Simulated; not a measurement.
# Molecular dynamics of BCl3H4Si

Input:

```yaml
crystal:
  periodic: [false, false, false]
  atoms:
    - { symbol: B, position_ang: [-0.7257, -0.9956, 0.4279] }
    - { symbol: Cl, position_ang: [-1.9244, 0.1788, -0.9564] }
    - { symbol: Cl, position_ang: [-0.5822, -2.6006, -0.3031] }
    - { symbol: Cl, position_ang: [-1.5536, -0.8945, 1.9874] }
    - { symbol: H, position_ang: [-0.4448, 1.1129, -0.8338] }
    - { symbol: Si, position_ang: [1.0332, 0.4032, 0.089] }
    - { symbol: H, position_ang: [0.4402, 1.7078, -0.7162] }
    - { symbol: H, position_ang: [1.71, 1.0996, 1.1774] }
    - { symbol: H, position_ang: [2.0474, -0.0118, -0.8722] }
magnetization:
  spin_polarized: true
basis:
  gaussian: { orbitals: STO-3G }
hamiltonian:
  xc: r2scanh
md:
  timestep: 0.5
  n_steps: 150
  ensemble: nve
  temperature: 300.0
  initial_velocities: maxwell_boltzmann
  seed: 713518
```

Command:

```bash
$ dft run input.yaml --threads 1 --pin off --max-ram 2048MiB --backend cpu --events-out ev --progress --plain --runs-dir out
```

It starts from a rough guess of a transition structure, not a stationary point.

Output, in part (warnings, one step line in 4):

```
md step     0: t =     0.00 fs  T =   300.0 K  F+E_penalty+E_count = -45677.23548890 eV  E_kin = 0.271446 eV  conserved = -45676.96404290 eV  (24 SCF iters)
md step     4: t =     2.00 fs  T =   321.6 K  F+E_penalty+E_count = -45677.25469807 eV  E_kin = 0.290966 eV  conserved = -45676.96373199 eV  (23 SCF iters)
md step     8: t =     4.00 fs  T =   578.7 K  F+E_penalty+E_count = -45677.48763013 eV  E_kin = 0.523577 eV  conserved = -45676.96405296 eV  (28 SCF iters)
md step    12: t =     6.00 fs  T =   982.1 K  F+E_penalty+E_count = -45677.85377988 eV  E_kin = 0.888612 eV  conserved = -45676.96516836 eV  (27 SCF iters)
md step    16: t =     8.00 fs  T =  1246.3 K  F+E_penalty+E_count = -45678.09427670 eV  E_kin = 1.127633 eV  conserved = -45676.96664363 eV  (27 SCF iters)
md step    20: t =    10.00 fs  T =  1088.3 K  F+E_penalty+E_count = -45677.95010174 eV  E_kin = 0.984675 eV  conserved = -45676.96542709 eV  (27 SCF iters)
md step    24: t =    12.00 fs  T =   829.8 K  F+E_penalty+E_count = -45677.71505887 eV  E_kin = 0.750821 eV  conserved = -45676.96423795 eV  (27 SCF iters)
md step    28: t =    14.00 fs  T =   733.7 K  F+E_penalty+E_count = -45677.62913299 eV  E_kin = 0.663871 eV  conserved = -45676.96526150 eV  (27 SCF iters)
md step    32: t =    16.00 fs  T =   614.2 K  F+E_penalty+E_count = -45677.52038652 eV  E_kin = 0.555748 eV  conserved = -45676.96463889 eV  (27 SCF iters)
md step    36: t =    18.00 fs  T =   571.6 K  F+E_penalty+E_count = -45677.48147905 eV  E_kin = 0.517189 eV  conserved = -45676.96429023 eV  (25 SCF iters)
md step    40: t =    20.00 fs  T =   693.6 K  F+E_penalty+E_count = -45677.59190753 eV  E_kin = 0.627616 eV  conserved = -45676.96429108 eV  (27 SCF iters)
md step    44: t =    22.00 fs  T =   970.7 K  F+E_penalty+E_count = -45677.84315773 eV  E_kin = 0.878317 eV  conserved = -45676.96484085 eV  (27 SCF iters)
md step    48: t =    24.00 fs  T =  1282.5 K  F+E_penalty+E_count = -45678.12581112 eV  E_kin = 1.160422 eV  conserved = -45676.96538912 eV  (27 SCF iters)
md step    52: t =    26.00 fs  T =  1435.7 K  F+E_penalty+E_count = -45678.26652419 eV  E_kin = 1.299083 eV  conserved = -45676.96744165 eV  (26 SCF iters)
md step    56: t =    28.00 fs  T =  1138.0 K  F+E_penalty+E_count = -45677.99389363 eV  E_kin = 1.029701 eV  conserved = -45676.96419240 eV  (27 SCF iters)
md step    60: t =    30.00 fs  T =   990.0 K  F+E_penalty+E_count = -45677.86134232 eV  E_kin = 0.895734 eV  conserved = -45676.96560865 eV  (26 SCF iters)
md step    64: t =    32.00 fs  T =   826.2 K  F+E_penalty+E_count = -45677.71334389 eV  E_kin = 0.747582 eV  conserved = -45676.96576148 eV  (27 SCF iters)
md step    68: t =    34.00 fs  T =   505.5 K  F+E_penalty+E_count = -45677.42124471 eV  E_kin = 0.457354 eV  conserved = -45676.96389035 eV  (26 SCF iters)
md step    72: t =    36.00 fs  T =   466.3 K  F+E_penalty+E_count = -45677.38517209 eV  E_kin = 0.421913 eV  conserved = -45676.96325869 eV  (22 SCF iters)
md step    76: t =    38.00 fs  T =   823.8 K  F+E_penalty+E_count = -45677.71157622 eV  E_kin = 0.745373 eV  conserved = -45676.96620349 eV  (24 SCF iters)
md step    80: t =    40.00 fs  T =   952.4 K  F+E_penalty+E_count = -45677.82777632 eV  E_kin = 0.861760 eV  conserved = -45676.96601667 eV  (24 SCF iters)
md step    84: t =    42.00 fs  T =  1028.4 K  F+E_penalty+E_count = -45677.89400319 eV  E_kin = 0.930520 eV  conserved = -45676.96348360 eV  (24 SCF iters)
md step    88: t =    44.00 fs  T =  1421.1 K  F+E_penalty+E_count = -45678.25370742 eV  E_kin = 1.285856 eV  conserved = -45676.96785156 eV  (26 SCF iters)
md step    92: t =    46.00 fs  T =  1285.1 K  F+E_penalty+E_count = -45678.12794044 eV  E_kin = 1.162776 eV  conserved = -45676.96516417 eV  (27 SCF iters)
md step    96: t =    48.00 fs  T =  1084.2 K  F+E_penalty+E_count = -45677.94444360 eV  E_kin = 0.981022 eV  conserved = -45676.96342171 eV  (27 SCF iters)
md step   100: t =    50.00 fs  T =  1230.3 K  F+E_penalty+E_count = -45678.07859796 eV  E_kin = 1.113175 eV  conserved = -45676.96542255 eV  (27 SCF iters)
md step   104: t =    52.00 fs  T =  1290.2 K  F+E_penalty+E_count = -45678.13413835 eV  E_kin = 1.167415 eV  conserved = -45676.96672351 eV  (24 SCF iters)
md step   107: t =    53.50 fs  T =  1143.4 K  F+E_penalty+E_count = -45677.99801515 eV  E_kin = 1.034537 eV  conserved = -45676.96347810 eV  (24 SCF iters)
Error: SIGTERM received: run cancelled behind 789 evaluations of the mean field
```

The calculation hadn't finished when its time ran out. The conserved energy stayed within 0.42 meV per atom of its start (net change 0.063 meV per atom), so the integration is sound. The system heated up, since it started high on the potential surface and ran downhill. The run was cut off by its time limit. A run of 0.053 ps of so small a system gives no equilibrium averages. The orbitals stay closed-shell, which can raise the energy where a bond breaks towards radicals; this wasn't checked here. Limits of this set-up: minimal basis.

The step under study would form B1–Si6, Cl2–H5 and break B1–Cl2, H5–Si6. These pairs go: B1–Si6 2.27 → 1.88 Å, Cl2–H5 1.75 → 1.40 Å, B1–Cl2 2.18 → 2.67 Å, H5–Si6 1.88 → 2.83 Å. In the last frame they stand as after the step (other bonds may differ from the relaxed reactants and products). It ends as BCl2H3Si + ClH. Pairs count as bonded within 1.25 times the sum of covalent radii (0.12 Å more for H–H).

Last frame:

```xyz
9
Properties=species:S:1:pos:R:3
B -0.435 -0.983 0.494
Cl -2.119 0.236 -1.182
Cl -0.553 -2.647 -0.387
Cl -1.395 -0.775 2.079
H -1.056 1.094 -1.478
Si 0.961 0.263 0.322
H 0.324 1.366 -0.080
H 1.705 0.623 1.519
H 1.894 -0.019 -0.752
```

Time of the run: 15 min on 1 thread of Arm Neoverse V2, with other jobs on the host, peak memory 0.23 GiB.
